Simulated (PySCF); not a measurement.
Isomers of C4H9NSi.

All values: PBE0/pcSseg-1 (PySCF) at GFN2-xTB geometries, gas phase, one conformer each.

(1) Rank by the highest Hirshfeld charge on any atom, highest value first.
A. `[CH:1]#[C:2][SiH2:3][N:4]([CH3:5])[CH3:6]` with C2–Si3–N4–C5 -42°
B. `[CH2:1]=[N:2][SiH2:3][CH:4]1[CH2:5][CH2:6]1` with C1–N2–Si3–C4 -123°, N2–Si3–C4–C5 119°
C. `[CH:1]#[C:2][Si:3]([CH3:4])([CH3:5])[NH2:6]` with C2–Si3–N6–H -69° and 69°
D. `[CH2:1]=[C:2]([SiH3:3])/[CH:4]=[N:5]\[CH3:6]` with C1–C2–C4–N5 65°
E. `[SiH3:1]/[N:2]=[CH:3]/[CH:4]1[CH2:5][CH2:6]1` with N2–C3–C4–C5 -146°

(2) Rank by the lowest IAO charge on any atom, highest value first.
A. `[CH2:1]=[N:2][SiH2:3][CH:4]1[CH2:5][CH2:6]1` with C1–N2–Si3–C4 -123°, N2–Si3–C4–C5 119°
B. `[CH:1]#[C:2][Si:3]([CH3:4])([CH3:5])[NH2:6]` with C2–Si3–N6–H -69° and 69°
C. `[CH:1]#[C:2][C@@H:3]([CH3:4])[NH:5][SiH3:6]` with C2–C3–N5–Si6 86°
D. `[SiH3:1]/[N:2]=[CH:3]/[CH:4]1[CH2:5][CH2:6]1` with N2–C3–C4–C5 -146°
E. `[CH2:1]=[C:2]([SiH3:3])/[CH:4]=[N:5]\[CH3:6]` with C1–C2–C4–N5 65°

(3) Rank by LUMO energy, lowest first.
A. `[CH2:1]=[C:2]([SiH3:3])/[CH:4]=[N:5]\[CH3:6]` with C1–C2–C4–N5 65°
B. `[SiH3:1]/[N:2]=[CH:3]/[CH:4]1[CH2:5][CH2:6]1` with N2–C3–C4–C5 -146°
C. `[CH:1]#[C:2][C@@H:3]([CH3:4])[NH:5][SiH3:6]` with C2–C3–N5–Si6 86°
D. `[CH2:1]=[N:2][SiH2:3][CH:4]1[CH2:5][CH2:6]1` with C1–N2–Si3–C4 -123°, N2–Si3–C4–C5 119°
E. `[CH:1]#[C:2][SiH2:3][N:4]([CH3:5])[CH3:6]` with C2–Si3–N4–C5 -42°

Answers

(1) C (+0.444 e), A (+0.383 e), B (+0.366 e), E (+0.338 e), D (+0.315 e).

(2) E (-0.315 e), A (-0.514 e), D (-0.559 e), C (-0.667 e), B (-0.839 e).

(3) A (-0.87 eV), D (-0.69 eV), B (-0.40 eV), E (-0.06 eV), C (0.54 eV).

All values together:

| SMILES | μ (D) | HOMO (eV) | LUMO (eV) | lowest IAO charge (e) | highest IAO charge (e) | lowest Hirshfeld charge (e) | highest Hirshfeld charge (e) |
| --- | --- | --- | --- | --- | --- | --- | --- |
| [SiH3]/N=C/C1CC1 | 2.04 | -6.82 | -0.40 | -0.559 (N) | +0.754 (Si) | -0.248 (N) | +0.338 (Si) |
| C=C([SiH3])/C=N\C | 1.88 | -6.89 | -0.87 | -0.315 (C) | +0.606 (Si) | -0.152 (N) | +0.315 (Si) |
| C=N[SiH2]C1CC1 | 1.23 | -6.88 | -0.69 | -0.514 (N) | +0.898 (Si) | -0.228 (N) | +0.366 (Si) |
| C#C[SiH2]N(C)C | 0.84 | -6.36 | -0.06 | -0.504 (N) | +0.906 (Si) | -0.173 (N) | +0.383 (Si) |
| C#C[C@@H](C)N[SiH3] | 0.72 | -6.97 | 0.54 | -0.667 (N) | +0.750 (Si) | -0.236 (N) | +0.344 (Si) |
| C#C[Si](C)(C)N | 0.76 | -7.35 | 0.44 | -0.839 (N) | +1.189 (Si) | -0.318 (N) | +0.444 (Si) |

Conformers: `[SiH3:1]/[N:2]=[CH:3]/[CH:4]1[CH2:5][CH2:6]1` with N2–C3–C4–C5 -146°; `[CH2:1]=[C:2]([SiH3:3])/[CH:4]=[N:5]\[CH3:6]` with C1–C2–C4–N5 65°; `[CH2:1]=[N:2][SiH2:3][CH:4]1[CH2:5][CH2:6]1` with C1–N2–Si3–C4 -123°, N2–Si3–C4–C5 119°; `[CH:1]#[C:2][SiH2:3][N:4]([CH3:5])[CH3:6]` with C2–Si3–N4–C5 -42°; `[CH:1]#[C:2][C@@H:3]([CH3:4])[NH:5][SiH3:6]` with C2–C3–N5–Si6 86°; `[CH:1]#[C:2][Si:3]([CH3:4])([CH3:5])[NH2:6]` with C2–Si3–N6–H -69° and 69°.

Cost: 6 timed runs behind this (PBE0/pcSseg-1 NMR shielding; inputs of 15 atoms) took 15 to 71 s of wall time each (median 36 s), on one thread of various Arm Neoverse and Intel Xeon processors (where recorded). Some hosts were shared with other jobs.
